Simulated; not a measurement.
Basis sets compared for Cu(AsH3)(SeMe) (CH₆AsCuSe). The state is a singlet with charge 0. Geometry PBE-D4/def2-SVP. The program on 4 threads of Arm Neoverse V2 on a shared host; times are rough, and most runs start from earlier orbitals.

```xyz
10

Cu    0.204   -0.124    0.825
As    0.821    1.994    1.422
H     1.923    2.744    0.672
H     1.363    2.259    2.825
H    -0.186    3.147    1.413
Se   -0.401   -2.236    0.319
C    -0.861   -1.966   -1.596
H    -1.698   -1.251   -1.713
H    -1.178   -2.951   -1.991
H     0.013   -1.616   -2.176
```

Binding counts from free atoms (Cu doublet, As quartet, H doublet, Se triplet, C triplet) in the same basis, without a counterpoise term.

| level | functions | energy (Eh) | HOMO (eV) | LUMO (eV) | binding per atom (eV) | wall time |
| --- | --- | --- | --- | --- | --- | --- |
| PBE-D4/def2-SVP | 139 | -6317.8595 | -3.95 | -1.49 | 3.04 | 1.4 s |
| PBE-D4/def2-TZVP | 208 | -6318.7316 | -4.25 | -1.72 | 2.99 | 2.6 s |
| r2SCAN-D4/def2-TZVP | 208 | -6319.6668 | -4.42 | -1.56 | 2.97 | 5.5 s |
| PBE0-D4/def2-SVP | 139 | -6318.0149 | -4.91 | -0.73 | 2.96 | 2.4 s |
| PBE0-D4/def2-TZVP | 208 | -6318.8742 | -5.18 | -0.95 | 2.92 | 4.9 s |

**Question.** Estimate the rows for PBE-D4/def2-TZVPD, r2SCAN-D4/def2-TZVPD, PBE0-D4/def2-TZVPD.

**Answer.** 
```
               level  functions  energy (Eh)  HOMO (eV)  LUMO (eV)  binding per atom (eV)  wall time
   PBE-D4/def2-TZVPD        250   -6318.7348      -4.36      -1.92                   3.00      3.9 s
r2SCAN-D4/def2-TZVPD        250   -6319.6693      -4.50      -1.73                   2.98      8.5 s
  PBE0-D4/def2-TZVPD        250   -6318.8769      -5.26      -1.19                   2.93      6.5 s
```
